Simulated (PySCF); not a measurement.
These 2 structures share the formula C7H6BrN. Method used: PBE0-D3(BJ)/def2-SVP geometry optimisation, gas phase in PySCF 2.14.0. One conformer each; no zero-point energy, no entropy. No frequencies were run at this level. Point groups hold within 0.08 Å.

Task: Order them by energy at this level, lowest first, and give relative energies in kcal/mol.
A. `[CH2:1]=[N:2][c:3]1[cH:4][cH:5][c:6]([Br:7])[cH:8][cH:9]1` with C1–N2–C3–C4 43°
B. `[H]/[N:1]=[CH:2]\[c:3]1[cH:4][cH:5][c:6]([Br:7])[cH:8][cH:9]1` with N1–C2–C3–C4 0°

Result: B (0.0), A (6.0).

As drawn, the lower has an N–H bond, which the higher lacks.

```csv
SMILES,E (Eh),E rel (kcal/mol),dipole (D),point group,"A, B, C (MHz)"
[H]/N=C\c1ccc(Br)cc1,-2898.03582,0.0,1.37,Cs,"5031, 463.5, 424.4"
C=Nc1ccc(Br)cc1,-2898.02620,6.0,2.02,C1,"4996, 476.3, 439.0"
```

Task: How do the relative energies change in single points at B3LYP/def2-SVPD (no added dispersion term) on the same geometries?

Result: 
| SMILES | PBE0-D3(BJ)/def2-SVP (kcal/mol) | B3LYP/def2-SVPD (kcal/mol) | shift |
| --- | --- | --- | --- |
| [H]/N=C\c1ccc(Br)cc1 | 0.0 | 0.0 | 0.0 |
| C=Nc1ccc(Br)cc1 | 6.0 | 6.5 | +0.5 |

Each column counts from its own lowest isomer. The order is unchanged; the largest shift is 0.5 kcal/mol.

Wall times with 15 atoms in the input: TDDFT B3LYP/def2-SVPD (2 runs), 46 s to 1.9 min each; PBE0-D3(BJ)/def2-SVP geometry optimisation (2 runs), 89 s to 2.7 min each. They ran on one thread of Intel Xeon 6975P-C (where recorded). The times give a sense of scale, and aren't a controlled comparison. Some hosts were shared with other jobs.
